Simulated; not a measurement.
Species: Po XII. Configuration: [Xe] 4f14 5d5.

All-electron calculation, scalar-relativistic Kohn-Sham, PBE, spin-unpolarised, spherical densities, point nucleus. Program: a radial shooting solver on a logarithmic mesh with Libxc functionals.

Energy parts (hartree):
| part | energy |
|---|---|
| total | -22157.2070 |
| kinetic | 25240.9636 |
| electron-nucleus | -54965.5429 |
| Hartree | 7963.3403 |
| exchange-correlation | -395.9680 |

Orbitals (lengths in bohr, moments of r in powers of bohr; r(max) is where P^2 peaks; r(90%) holds 90 % of the orbital's charge):
orbital  occ.  eigenvalue (hartree)    r(max)  r(90%)      <r>
1s          2             -3435.378  0.009470  0.0285  0.01553
2s          2             -625.7490   0.05522   0.102  0.06535
2p          6             -534.6215   0.04622  0.0974  0.05967
3s          2             -157.0931    0.1558   0.247   0.1686
3p          6             -131.1575    0.1565   0.256   0.1710
3d         10             -105.5730    0.1275   0.240   0.1551
4s          2             -41.77261    0.3493   0.529   0.3697
4p          6             -33.27090    0.3694   0.571   0.3949
4d         10             -23.69503    0.3745   0.614   0.4133
4f         14             -13.17837    0.3338   0.669   0.4255
5s          2             -12.88059    0.7459    1.12   0.7907
5p          6             -10.34088    0.8245    1.25   0.8811
5d          5              -7.38266    0.9434    1.48    1.029

The highest occupied level is 5d at -200.89 eV. For comparison, the ionisation energy in NIST's Atomic Spectra Database is 209 eV (theoretical). In exact Kohn-Sham theory the highest level is minus the ionisation energy; the functional's error, spin-orbit coupling or QED terms that a run lacks, the filling of open shells and the uncertainty of a tabulated value can all part the two. Summed over all electrons, <r^2> = 19.49 bohr^2, which gives a Langevin (diamagnetic) susceptibility term of -15.4 x 10^-6 cm^3/mol. The density falls to 0.001 e/bohr^3 at r = 2.28 bohr.

Beside tabulated values, note that spin-unpolarised runs miss the spin-polarisation part of the exchange energy of open shells, and scalar-relativistic runs lack spin-orbit coupling.

Cost: the calculation behind this needed 0.15 s of wall time on one thread (processor not recorded).
